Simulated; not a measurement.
Correlation energies from several functionals, in hartree. Species: Ne8+ [He]; K+ [Ar]; Md89+ [Ne] 3s2; Bh14+ [Rn] 5f7. Calculated with a radial shooting solver on a logarithmic mesh with Libxc functionals: non-relativistic Kohn-Sham, exchange-only LDA, spin-polarised, spherical densities, point nucleus. Every spin shell is full or empty, so the densities are truly spherical. Functionals are evaluated on that one density, not self-consistently.

functional,Ne8+,K+,Md89+,Bh14+
PW92,-0.20168,-1.4692,-1.7540,-10.600
VWN5,-0.20266,-1.4759,-1.7580,-10.640
PBEsol,-0.061811,-0.83818,-0.62518,-6.9578
LYP,-0.050337,-0.77164,-0.62340,-5.3021
PW91,-0.061479,-0.79020,-0.67465,-6.7085
TPSS,-0.048708,-0.72660,-0.51951,-6.2345
SCAN,-0.044020,-0.70897,-0.54125,-6.2907
r2SCAN,-0.044020,-0.71594,-0.54689,-6.2980
B95,-0.074217,-0.84754,-0.96288,-7.9973

Timing: 4 timed runs behind this took 0.05 to 0.28 s of wall time each, on one thread (processor not recorded).
